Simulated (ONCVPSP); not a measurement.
## Logarithmic derivatives: Mo (Z = 42), ONCV

```json
{"Element": "molybdenum", "Generator": "ONCVPSP 4.0.1", "Type": "optimised norm-conserving Vanderbilt (ONCV)", "Functional": "PBEsol", "Relativity": "fully relativistic", "Frozen core": "[Ar] 3d10", "Valence charge": "14", "Reference configuration": "4s2 4p6 4d6", "Partial waves": "4s: rc 1.15 bohr, ncon 3, nbas 7, qcut 5.1 1/bohr, 2 projectors, debl 1.3 Ha; 4p: rc 1.75 bohr, ncon 4, nbas 8, qcut 6.1 1/bohr, 3 projectors, debl 1.2 Ha; 4d: rc 2.70 bohr, ncon 4, nbas 9, qcut 6.3 1/bohr, 2 projectors, debl 2.3 Ha", "Local potential": "polynomial inside 0.75 bohr (lpopt 5, dvloc0 6 Ha)", "Core correction": "polynomial model core, fcfact 0.3"}
```

Open shells are filled in proportion to 2j + 1.

In the s channel the program set the typed energies aside and used -2.283, 0.250 Ha. In the p channel the program set the typed energies aside and used -1.309, 0.250, 1.450 Ha (j = l + 1/2; the other j can differ).

The phase is arctan(r·R′/R) of the radial function R(r), unwrapped; energies in Ha, scanned from -4 to 5 Ha. A pole is an energy at which the radial function vanishes at the test radius. The pseudo phase is shifted by a multiple of π to meet the all-electron one at the reference energy, and phase errors are pseudo minus all-electron; the curves can meet again beyond the range given. Levels narrower than the energy grid can be missing from the lists of poles. n/a: not evaluated, since a narrow level or a reset projector energy made the automatic matching unsafe.

**Question.** For each channel, where are the poles, and over which energies does the pseudopotential scatter like the atom?

**Answer.**

```tsv
channel	radius (bohr)	reference energy (Ha)	poles, all-electron	poles, pseudo	unbroken range about the reference energy with phases within 0.05 rad	phase error 1 Ha above the reference energy (rad)
s	1.17	-2.28	2.22	2.23	n/a	n/a
p3/2	1.77	-1.31	-0.62	-0.62	the whole range	+0.000
p1/2	1.77	-1.40	-0.77	-0.77	the whole range	+0.000
d5/2	2.74	-0.08	0.15, 2.80	0.15, 2.80	below 4.1	+0.015
d3/2	2.74	-0.09	0.14, 2.78	0.14, 2.78	below 4.1	+0.016
```

Note: no bound ghost flagged; GHOST(+) flagged for s at 22.3 eV, p3/2 at 381.3 eV, p1/2 at 385.7 eV.

Phases in the p3/2 channel:

```json
{"E (Ha)": "-3.98", "all-electron": "1.247", "pseudo": "1.247"}
{"E (Ha)": "-3.50", "all-electron": "1.193", "pseudo": "1.193"}
{"E (Ha)": "-3.02", "all-electron": "1.102", "pseudo": "1.102"}
{"E (Ha)": "-2.54", "all-electron": "0.908", "pseudo": "0.908"}
{"E (Ha)": "-2.06", "all-electron": "0.297", "pseudo": "0.297"}
{"E (Ha)": "-1.58", "all-electron": "-0.934", "pseudo": "-0.934"}
{"E (Ha)": "-1.10", "all-electron": "-1.397", "pseudo": "-1.397"}
{"E (Ha)": "-0.62", "all-electron": "-1.572", "pseudo": "-1.572"}
{"E (Ha)": "-0.14", "all-electron": "-1.677", "pseudo": "-1.677"}
{"E (Ha)": "0.34", "all-electron": "-1.766", "pseudo": "-1.766"}
{"E (Ha)": "0.82", "all-electron": "-1.867", "pseudo": "-1.867"}
{"E (Ha)": "1.30", "all-electron": "-2.013", "pseudo": "-2.013"}
{"E (Ha)": "1.78", "all-electron": "-2.284", "pseudo": "-2.284"}
{"E (Ha)": "2.26", "all-electron": "-2.887", "pseudo": "-2.887"}
{"E (Ha)": "2.74", "all-electron": "-3.718", "pseudo": "-3.718"}
{"E (Ha)": "3.22", "all-electron": "-4.163", "pseudo": "-4.163"}
{"E (Ha)": "3.70", "all-electron": "-4.364", "pseudo": "-4.364"}
{"E (Ha)": "4.18", "all-electron": "-4.473", "pseudo": "-4.473"}
{"E (Ha)": "4.66", "all-electron": "-4.541", "pseudo": "-4.541"}
```

The ONCVPSP run behind this took 7.4 s on one thread (processor not recorded).
